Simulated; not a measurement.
System: YO, charge 0, doublet. YO (SMILES [O]=[Y], doublet).
B3LYP-D3(BJ)/def2-TZVP minimum from the program:
```xyz
2

Y      0.0000     0.0000    -0.3067
O      0.0000     0.0000     1.4952
```
Charge 0, spin multiplicity 2.

Total energies in def2-TZVPP, 9 correlated electrons, 5 frozen orbitals. UHF or UKS for unpaired electrons; spin-orbit terms are left out. Correlated methods leave the cores frozen (noble-gas shells, and filled d and f shells in the p block). Past Kr the def2 sets carry scalar-relativistic core potentials.

| method | program | energy (Eh) | minus CCSDT(Q) (mEh) |
|---|---|---|---|
| HF | unnamed code | -112.78168 | 312.85 |
| MP2 | unnamed code | -113.09424 | 0.29 |
| CCSD | unnamed code | -113.07579 | 18.75 |
| CCSD(T) | unnamed code | -113.09375 | 0.78 |
| CCSDT(Q) | unnamed code | -113.09453 | 0.00 |

Rough core times of the program's runs on a shared machine: CCSD(T) 70 s, CCSDT(Q) 9 min.
